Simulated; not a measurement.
Results of a calculation; reference values are marked as such.
Species: Ba2+. Configuration: [Xe].

Code: a radial shooting solver on a logarithmic mesh with Libxc functionals. Model: Dirac Kohn-Sham, PBE, spin-unpolarised, spherical densities, point nucleus.

Energy parts (eV):
| part | energy |
|---|---|
| total | -221467.02 |
| kinetic | 236435.17 |
| electron-nucleus | -537948.98 |
| Hartree | 85432.58 |
| exchange-correlation | -5385.79 |

Orbitals (lengths in bohr, moments of r in powers of bohr; <r^-3> diverges for s and p1/2; r(90%) holds 90 % of the orbital's charge):
\begin{tabular}{lrrrrrr}
orbital & occ. & eigenvalue (eV) & <r^4> & <r^-3> & r(90%) & <1/r> \\ \hline
1s1/2 & 2 & -37242.42 & 2.074e-06 & - & 0.0461 & 60.71 \\
2s1/2 & 2 & -5894.765 & 0.0003458 & - & 0.170 & 14.25 \\
2p1/2 & 2 & -5553.153 & 0.0002189 & - & 0.151 & 14.23 \\
2p3/2 & 4 & -5171.409 & 0.0002686 & 6295 & 0.159 & 12.99 \\
3s1/2 & 2 & -1254.203 & 0.01438 & - & 0.429 & 5.121 \\
3p1/2 & 2 & -1110.896 & 0.01351 & - & 0.423 & 5.033 \\
3p3/2 & 4 & -1037.106 & 0.01579 & 1247 & 0.440 & 4.724 \\
3d3/2 & 4 & -785.8216 & 0.01238 & 202.6 & 0.415 & 4.585 \\
3d5/2 & 6 & -770.0932 & 0.01300 & 185.5 & 0.420 & 4.506 \\
4s1/2 & 2 & -256.1106 & 0.3833 & - & 0.969 & 2.103 \\
4p1/2 & 2 & -204.0227 & 0.4587 & - & 1.01 & 1.997 \\
4p3/2 & 4 & -188.6415 & 0.5343 & 260.7 & 1.05 & 1.897 \\
4d3/2 & 4 & -103.5979 & 0.8862 & 34.37 & 1.20 & 1.671 \\
4d5/2 & 6 & -100.9828 & 0.9316 & 31.19 & 1.21 & 1.646 \\
5s1/2 & 2 & -45.9341 & 13.17 & - & 2.35 & 0.8097 \\
5p1/2 & 2 & -32.3613 & 22.33 & - & 2.68 & 0.7103 \\
5p3/2 & 4 & -30.2433 & 26.36 & 35.69 & 2.80 & 0.6767 \\
5d3/2 & 0 & -13.0145 & 131.0 & 2.526 & 4.21 & 0.4595 \\
5d5/2 & 0 & -12.8252 & 137.4 & 2.286 & 4.26 & 0.4532 \\
6s1/2 & 0 & -12.3372 & 413.3 & - & 5.55 & 0.3260 \\
4f5/2 & 0 & -10.4503 & 28.68 & 2.541 & 2.71 & 0.9627 \\
4f7/2 & 0 & -10.2715 & 30.51 & 2.460 & 2.75 & 0.9513 \\
\end{tabular}

The highest occupied level is 5p3/2 at -30.243 eV. For comparison, the ionisation energy in NIST's Atomic Spectra Database is 35.844 eV (measured). In exact Kohn-Sham theory the highest level is minus the ionisation energy, but local and semilocal functionals leave it too shallow, through self-interaction and a potential that decays too fast; potentials with the right tail come closer.

Cost: the run behind this took 0.18 s (wall time) on one thread (processor not recorded).
